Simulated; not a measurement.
Several starts with the same atoms were relaxed. Sb2Br2. Multiplicity 1 throughout.

Method: PBE0-D3(BJ)/def2-TZVP with def2 ECPs, restricted as run.

|  | start | first stationary point | final structure | point group | ΔE (kcal/mol) |
|---|---|---|---|---|---|
| A | twisted | minimum | network as at the start; a cis-bent chain Br–Sb–Sb–Br; against D: sorted bond angles differing by up to 9°; Br–Sb–Sb–Br torsions 0° against 180° | C2v | 2.9 |
| B | linear | saddle of order 2 (D∞h; mode on Br/Sb; against the end: Sb–Sb 2.58 against 2.65 Å; sorted bond angles differing by up to 77°) | network as at the start; a cis-bent chain Br–Sb–Sb–Br; against D: sorted bond angles differing by up to 9°; Br–Sb–Sb–Br torsions 0° against 180° | C2v | 2.9 |
| C | cis-bent | minimum | network as at the start; a cis-bent chain Br–Sb–Sb–Br; against D: sorted bond angles differing by up to 10°; Br–Sb–Sb–Br torsions 0° against 180° | C2v | 2.9 |
| D | trans-bent | minimum | network as at the start; a trans-bent chain Br–Sb–Sb–Br | C2h | 0.0 |
| E | one intended bridge | minimum | a trans-bent chain Br–Sb–Sb–Br | C2h | 0.0 |
| F | both ligands on one centre, atom Sb1 | very flat minimum | network as at the start; planar, 3 bonds (2 Br with 1 neighbour, 1 Sb with 1 neighbour, 1 Sb with 3 neighbours) [Br][Sb]([Br])[Sb] | C2v | 37.7 |

A symmetric start tends to keep its symmetry and may stop on a saddle point; such points were followed down their imaginary modes. ΔE is the electronic energy of the final structure above the lowest one found. Bonds are judged by distance (1.2 times the sum of covalent radii, 1.32 for bridging hydrogen, 1.5 where pieces are held stiffly; atoms across a flat four-ring of two O, N, S or halogen bridges, and doubly bridged s-block atoms, are not joined). An optimiser finds the nearest stationary point, so a lower structure may exist.
Spin–orbit coupling is left out, which matters for heavy atoms.
